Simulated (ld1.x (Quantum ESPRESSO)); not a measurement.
**Wu–Cohen PAW dataset for Am (Z = 95), scalar-relativistic all-electron reference.**

- Element: americium
- Generator: ld1.x (Quantum ESPRESSO) 7.5
- Type: PAW
- Functional: Wu–Cohen
- Relativity: scalar-relativistic
- Frozen core: [Xe] 4f14 5d10
- Valence charge: 17
- Reference configuration: 5f7 6s2 6p6 6d0 7s2 7p0
- Partial waves: 6s (bound): rcut 2.15, rcutus 2.90 bohr; 7s (bound): rcut 2.15, rcutus 2.90 bohr; 6p (bound): rcut 2.30, rcutus 2.95 bohr; 7p (bound, empty): rcut 2.30, rcutus 2.95 bohr; 6d (bound, empty): rcut 3.50, rcutus 4.15 bohr; 6d channel at 0.35 Ry: rcut 3.50, rcutus 4.15 bohr; 5f (bound): rcut 0.85, rcutus 1.15 bohr; 5f channel at 0.35 Ry: rcut 0.85, rcutus 1.15 bohr
- Local potential: all-electron potential smoothed inside 1.30 bohr (lloc = -2)
- Core correction: Bessel-smoothed model core, default radius (core density twice the valence density)
- Augmentation charge: PSQ, inside the norm-conserving radii

Results:

```
Configuration tests                       : test run stopped at test 1 of 7 (negative rho)
Lowest eigenvalue of the overlap operator : -0.27 (p channel); it is negative, so in a basis up to 400 Ry S is not positive definite and the file is unfit for use
Density cutoff estimated by the generator : 884 Ry
```

The ghost test of this file was not conclusive. Its overlap operator is not positive definite in a basis up to 400 Ry (lowest eigenvalue s -0.01, p -0.27, d -0.22), so the file is unfit for use: the generalised eigenproblem breaks down once the basis is large enough, and its test numbers describe a broken file.

Generation and tests took about 1.6 s on one core of a shared server CPU.
